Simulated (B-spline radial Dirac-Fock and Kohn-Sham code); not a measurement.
How the binding energies of Bh⁹⁰⁺ add up

System: Bh⁹⁰⁺, configuration [Ne] 3s2 3p5 (predicted ground configuration); nuclear rms radius 5.9733 fm (A = 270).

Calculated with a radial finite-basis atomic code, using Dirac-Fock (average of configuration) total-energy differences with a finite nucleus, the Breit interaction including its frequency dependence, and self-energy and vacuum-polarisation corrections. Correlation energy is missing from these numbers. Energies are counted from the vacuum level. Subshells whose hole state is unreliable or did not converge are left out.

All terms are in eV, carry their sign (relaxation lowers the binding energy) and add up to the binding energy; ⟨r⟩ is the mean radius of the orbital in the initial state.

```
subshell  −ε (Koopmans)  relaxation    Breit  self-energy  vacuum polarisation  binding energy  ⟨r⟩ (bohr)
       K       179350.2      -47.90  -823.08      -656.74               210.49        178033.0       0.011
      L1        42842.6       -9.94  -109.65      -123.25                39.29         42639.1       0.044
      L2        41896.2      -14.36  -180.47       -23.40                 8.36         41686.3       0.034
      M1        16820.0       -1.19   -27.38       -32.16                10.51         16769.8       0.110
    M2,3        14906.8       -1.19   -27.47        -5.47                 0.71         14873.4       0.120
```

For the deepest level, K (1s), the Breit terms make up -0.462 % of the binding energy, QED -0.251 % and orbital relaxation -0.027 %.

Going to the tabulated ground configuration of the next ion removes an electron from M2,3 (3p), computed at 14873.4 eV. NIST lists 14100 ± 300 eV as the ionisation energy of this species (theoretical), -773.41 eV from the computed value. Where a p, d or f shell is open in either ion the computed value averages over both j values and all terms, while the table refers to the lowest levels; that difference holds spin-orbit splitting (largest in heavy or highly charged ions), term energies where several electrons share open shells, and correlation, and it can reach 10 % or more.
